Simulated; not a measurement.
Pb3+, 79 electrons, occupied as [Xe] 4f14 5d10 6s1 (the NIST ground configuration).

Calculated with a radial shooting solver on a logarithmic mesh with Libxc functionals: Dirac Kohn-Sham, LDA (Slater exchange, Perdew-Wang correlation), spin-unpolarised, spherical densities, finite nucleus; Fermi nuclear charge, rms radius 5.5012 fm.

Energy parts (eV):
| part | energy |
|---|---|
| total | -568973.96 |
| kinetic | 661404.22 |
| electron-nucleus | -1437429.89 |
| Hartree | 217336.27 |
| exchange-correlation | -10284.56 |

Orbitals (lengths in bohr, moments of r in powers of bohr; r(90%) holds 90 % of the orbital's charge):
orbital	occ.	eigenvalue (eV)	r(90%)	<r^2>	small-component weight
1s1/2	2	-87877.81	0.0294	0.0003580	9.77e-02
2s1/2	2	-15730.99	0.105	0.005372	2.25e-02
2p1/2	2	-15119.98	0.0918	0.003777	2.27e-02
2p3/2	4	-12933.01	0.104	0.004959	1.99e-02
3s1/2	2	-3797.482	0.256	0.03483	7.58e-03
3p1/2	2	-3519.333	0.248	0.03162	7.54e-03
3p3/2	4	-3031.505	0.271	0.03796	6.74e-03
3d3/2	4	-2569.721	0.244	0.02894	6.63e-03
3d5/2	6	-2465.806	0.251	0.03065	6.42e-03
4s1/2	2	-881.2367	0.552	0.1670	2.62e-03
4p1/2	2	-760.5637	0.560	0.1692	2.52e-03
4p3/2	4	-640.8907	0.609	0.2007	2.21e-03
4d3/2	4	-443.1701	0.633	0.2085	2.01e-03
4d5/2	6	-420.8265	0.649	0.2194	1.93e-03
4f5/2	6	-164.5635	0.716	0.2434	1.57e-03
4f7/2	8	-159.5266	0.726	0.2503	1.54e-03
5s1/2	2	-172.7127	1.22	0.8165	7.08e-04
5p1/2	2	-131.2991	1.31	0.9361	6.21e-04
5p3/2	4	-108.6861	1.45	1.135	5.23e-04
5d3/2	4	-51.2846	1.88	1.814	3.35e-04
5d5/2	6	-48.5999	1.95	1.940	3.14e-04
6s1/2	1	-37.9395	2.98	4.859	1.28e-04

The highest occupied level is 6s1/2 at -37.940 eV. The density falls to 0.001 e/bohr^3 at r = 3.38 bohr. Summed over all electrons, <r^2> = 39.51 bohr^2, which gives a Langevin (diamagnetic) susceptibility term of -31.3 x 10^-6 cm^3/mol. For comparison, the ionisation energy in NIST's Atomic Spectra Database is 42.333 eV (measured). In exact Kohn-Sham theory the highest level is minus the ionisation energy, but local and semilocal functionals leave it too shallow, through self-interaction and a potential that decays too fast; potentials with the right tail come closer. The electron density at the nucleus is 2.725e+06 e/bohr^3.

Beside tabulated values, note that spin-unpolarised runs miss the spin-polarisation part of the exchange energy of open shells.

The run behind this took 0.15 s (wall time) on one thread (processor not recorded).
